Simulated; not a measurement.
The mendelevium ion Md95+, configuration [He] 2s2 2p2. Method: Dirac Kohn-Sham, relativistic LDA (MacDonald-Vosko exchange, VWN5 correlation), spin-unpolarised, spherical densities, finite nucleus; open shells fill j = l - 1/2 first; Fermi nuclear charge, rms radius 5.89 fm (estimated from 0.836 A^(1/3) + 0.57 fm); computed with a radial shooting solver on a logarithmic mesh with Libxc functionals.

Normalised radial functions P(r) = r R(r) (large component), r in bohr:

r,1s1/2,2p1/2
0.001257,4.0433,0.4029
0.001511,4.4704,0.4722
0.001831,4.9362,0.5590
0.0022,5.3932,0.6591
0.002645,5.8481,0.7796
0.003179,6.2845,0.9246
0.003852,6.6968,1.1075
0.00463,7.0231,1.3182
0.005566,7.2508,1.5690
0.00669,7.3464,1.8642
0.008106,7.2696,2.2218
0.009744,6.9988,2.6104
0.01171,6.5202,3.0353
0.01408,5.8388,3.4788
0.01706,4.9461,3.9291
0.0205,3.9787,4.3031
0.02465,2.9869,4.5645
0.02963,2.0636,4.6523
0.03561,1.2905,4.5136
0.04315,0.6956,4.0994
0.05186,0.3318,3.4654
0.06234,0.1330,2.6766
0.07494,0.0432,1.8531
0.0908,0.0102,1.0962
0.1091,0.0019,0.5626
0.1312,0.0002,0.2378
0.1577,0.0000,0.0796

1s1/2: eigenvalue -157567 eV, 0 radial nodes, <r> = 0.0119 bohr, 90 % of the charge inside 0.0222 bohr. 2p1/2: eigenvalue -39185 eV, 0 radial nodes, <r> = 0.0378 bohr, 90 % of the charge inside 0.0646 bohr.

Timing: the run behind this needed 0.03 s on one thread (processor not recorded).
